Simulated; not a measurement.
Mo2+, configuration [Ar] 3d10 4s2 4p4 4d4 5p2 (not the ground configuration). Method: Dirac Kohn-Sham, LDA (Slater exchange, Perdew-Wang correlation), spin-unpolarised, spherical densities, point nucleus; open shells fill j = l - 1/2 first; computed with a radial shooting solver on a logarithmic mesh with Libxc functionals.

Unscreened Slater integrals over Kohn-Sham orbitals (cm^-1). Large and small components are both included. Empty in this configuration: 4d5/2.

\begin{tabular}{lr}
integral & value \\ \hline
F0(5p1/2,5p1/2) & 64055 \\
F0(5p1/2,4d3/2) & 78152 \\
G1(5p1/2,4d3/2) & 10958 \\
F0(5p1/2,4p3/2) & 80720 \\
G2(5p1/2,4p3/2) & 5581.1 \\
F0(5p1/2,4p1/2) & 80935 \\
G0(5p1/2,4p1/2) & 4304.2 \\
F0(5p1/2,4d5/2) & 78062 \\
G3(5p1/2,4d5/2) & 9612.5 \\
F0(4d3/2,4d3/2) & 130060 \\
F2(4d3/2,4d3/2) & 65860 \\
F0(4d3/2,4p3/2) & 144520 \\
F2(4d3/2,4p3/2) & 71917 \\
G1(4d3/2,4p3/2) & 90262 \\
G3(4d3/2,4p3/2) & 55368 \\
F0(4d3/2,4p1/2) & 145710 \\
G1(4d3/2,4p1/2) & 89579 \\
F0(4d3/2,4d5/2) & 129570 \\
F2(4d3/2,4d5/2) & 65618 \\
G2(4d3/2,4d5/2) & 65595 \\
G4(4d3/2,4d5/2) & 43178 \\
F0(4p3/2,4p3/2) & 165320 \\
F2(4p3/2,4p3/2) & 87041 \\
F0(4p3/2,4p1/2) & 167180 \\
G2(4p3/2,4p1/2) & 87848 \\
F0(4p3/2,4d5/2) & 143840 \\
F2(4p3/2,4d5/2) & 71403 \\
G1(4p3/2,4d5/2) & 89426 \\
G3(4p3/2,4d5/2) & 54843 \\
F0(4p1/2,4p1/2) & 169120 \\
F0(4p1/2,4d5/2) & 145020 \\
G3(4p1/2,4d5/2) & 54320 \\
F0(4d5/2,4d5/2) & 129100 \\
F2(4d5/2,4d5/2) & 65385 \\
F4(4d5/2,4d5/2) & 43038 \\
\end{tabular}

Timing: the calculation behind this took 0.17 s (wall time) on one thread (processor not recorded).
